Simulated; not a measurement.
Harmonic frequencies (cm⁻¹) at PBE0-D4/def2-TZVP from the program: 16, 67, 122, 149, 192, 225, 328, 350, 405, 469, 650, 693, 734, 818, 852, 890, 940, 2215, 2226, 2711, 3899.

Each molecule was computed in one conformer, which needn't be the lowest.

Task: Which molecule is it?
A. `[OH][Ga]([SH])[SiH2]F`
B. `FC1=C[NH][AlH][O]1`
C. `C#C[SiH2][AlH][Cl]`
D. `OB(O)CF`

Result: A.

Wall times of runs on species here: PBE0-D4/def2-TZVP vibrational analysis (4 runs), 88 s to 2.4 min each. They ran on 2 to 4 threads of Arm Neoverse V1 or virtual AMD Turin (where recorded). Some shared hosts; development build.
